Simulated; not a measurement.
Minus the highest occupied eigenvalue as an estimate of the ionisation energy, Np60+ to Np79+. The LB94 potential has the -1/r tail that LDA and GGA lack but no energy functional. Method: Dirac Kohn-Sham, LB94 model potential, spin-unpolarised, spherical densities, finite nucleus; open shells fill j = l - 1/2 first; Fermi nuclear charge, rms radius 5.7436 fm; computed with a radial shooting solver on a logarithmic mesh with Libxc functionals.

| species | configuration | HOMO | -e(HOMO) (eV) | <r> (bohr) | IE, NIST (eV) | kind |
|---|---|---|---|---|---|---|
| Np60+ | [Ar] 3d10 4s2 4p3 | 4p3/2 | 3957.5 | 0.302 | 3947 | theory |
| Np61+ | [Ar] 3d10 4s2 4p2 | 4p1/2 | 4379.1 | 0.276 | 4353 | theory |
| Np62+ | [Ar] 3d10 4s2 4p1 | 4p1/2 | 4465.1 | 0.275 | 4441 | theory |
| Np63+ | [Ar] 3d10 4s2 | 4s1/2 | 4695.1 | 0.280 | 4658 | theory |
| Np64+ | [Ar] 3d10 4s1 | 4s1/2 | 4781.2 | 0.278 | 4744 | theory |
| Np65+ | [Ar] 3d10 | 3d5/2 | 7581.2 | 0.134 | 7610 | theory |
| Np66+ | [Ar] 3d9 | 3d5/2 | 7754.6 | 0.133 | 7770 | theory |
| Np67+ | [Ar] 3d8 | 3d5/2 | 7929.5 | 0.132 | 7950 | theory |
| Np68+ | [Ar] 3d7 | 3d5/2 | 8105.8 | 0.132 | 8130 | theory |
| Np69+ | [Ar] 3d6 | 3d5/2 | 8283.7 | 0.131 | 8310 | theory |
| Np70+ | [Ar] 3d5 | 3d5/2 | 8462.9 | 0.130 | 8480 | theory |
| Np71+ | [Ar] 3d4 | 3d3/2 | 8866.3 | 0.124 | 8890 | theory |
| Np72+ | [Ar] 3d3 | 3d3/2 | 9054.9 | 0.124 | 9070 | theory |
| Np73+ | [Ar] 3d2 | 3d3/2 | 9245.1 | 0.123 | 9270 | theory |
| Np74+ | [Ar] 3d1 | 3d3/2 | 9436.6 | 0.122 | 9450 | theory |
| Np75+ | [Ar] | 3p3/2 | 9973.1 | 0.143 | 9970 | theory |
| Np76+ | [Ne] 3s2 3p5 | 3p3/2 | 10138.7 | 0.143 | 10130 | theory |
| Np77+ | [Ne] 3s2 3p4 | 3p3/2 | 10305.2 | 0.142 | 10300 | theory |
| Np78+ | [Ne] 3s2 3p3 | 3p3/2 | 10472.6 | 0.141 | 10470 | theory |
| Np79+ | [Ne] 3s2 3p2 | 3p1/2 | 11776.6 | 0.126 | 11730 | theory |

Reference values: NIST Atomic Spectra Database (exp. = measured, semi-emp. = semi-empirical, theory = theoretical value adopted there). Spin polarisation and multiplet splitting are left out.

Beside tabulated values, note that spin-unpolarised runs miss the spin-polarisation part of the exchange energy of open shells.

Cost: 20 timed runs behind this needed 0.11 to 0.19 s of wall time each (median 0.14 s), on one thread (processor not recorded).
